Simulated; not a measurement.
Species: the plutonium ion Pu+. Configuration: [Rn] 5f6 7s1. Method: scalar-relativistic Kohn-Sham, exchange-only B88, spin-polarised, spherical densities, point nucleus; open shells are filled with parallel spins first (spin-orbit coupling, left out, can overturn this in heavy ions); computed with a radial shooting solver on a logarithmic mesh with Libxc functionals.

Normalised radial functions P(r) = r R(r), r in bohr:

r	6s up
0.003076	0.1247
0.004931	0.1347
0.007968	0.1130
0.01288	0.0343
0.02065	-0.0984
0.03336	-0.2000
0.05392	-0.0783
0.08644	0.2317
0.1397	0.1331
0.2258	-0.3780
0.3619	0.0923
0.5849	0.5054
0.9453	-0.6379
1.515	-0.9355
2.449	-0.2867
3.958	-0.0214
6.345	-0.0002
10.25	0.0000

6s up: eigenvalue -55.415 eV, 5 radial nodes at r = 0.0148, 0.0611, 0.157, 0.345, 0.747 bohr, <r> = 1.41 bohr, 90 % of the charge inside 2.01 bohr.

Time and hardware: the run behind this took 0.49 s on one thread (processor not recorded).
